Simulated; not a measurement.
GeTe, triplet, at a GFN2-xTB geometry (the spin is typed, not shown lowest) (core potentials on Te); the program with HF/def2-SVP.

Starting point, a job that works:

The program was given this input:
Input:
```yaml
crystal:
  periodic: [false, false, false]
  atoms:
    - {symbol: Ge, position_ang: [-0.00000000, -0.00000000, -1.58156681]}
    - {symbol: Te, position_ang: [0.00000000, 0.00000000, 0.97327189]}
basis:
  gaussian:
    orbitals: def2-SVP
hamiltonian:
  xc: hf
magnetization: {spin_polarized: true, initial_magnetization: 2}
```

It converges to -2342.09364 Eh.

Edit:
```diff
   xc: hf
-magnetization: {spin_polarized: true, initial_magnetization: 2}
+magnetization: {spin_polarized: true, initial_magnetization: 4}
```

Task: What does the program do after this edit?

Result: 4 unpaired electrons were typed, another state of the same parity. The run ends without an error, but with the wrong result: -2342.03780 Eh against -2342.09364 Eh for the correct input (35.04 kcal/mol). Signs: <S^2> 6.02 in place of 2.02.

Edit:
```diff
 crystal:
-  periodic: [false, false, false]
   atoms:
```

Task: What does the program do after this edit?

Result: periodic was left out. The program stops before any SCF cycle: `Error: YAML parse error: error: line 2 column 3: crystal: missing field 'lattice' (a structure is typed as 'lattice' and 'atoms', a molecule's as 'atoms' in Å alone, or read from a run's directory, 'checkpoint')`.

Edit:
```diff
   xc: hf
+total_charge: 1
 magnetization: {spin_polarized: true, initial_magnetization: 2}
```

Task: What does the program do after this edit?

Result: The charge was typed as 1. The program stops before any SCF cycle: `Error: a molecule whose nuclei and cores have a total charge of 56 cannot have a net charge of 1 together with 2 unpaired electrons`.

Edit:
Input:
```diff
-    - {symbol: Te, position_ang: [0.00000000, 0.00000000, 0.97327189]}
+    - {symbol: Te, position_ang: [0.00000000, 0.00000000, -0.81511520]}
 basis:
```

Task: Predict the outcome of the edited job.

Result: Two atoms were placed far too close. The run ends without an error, but with the wrong result: -2317.19236 Eh against -2342.09364 Eh for the correct input (24.90 Eh). <S^2> gives no sign of the mistake: 2.01 against 2.02, both normal for a triplet.
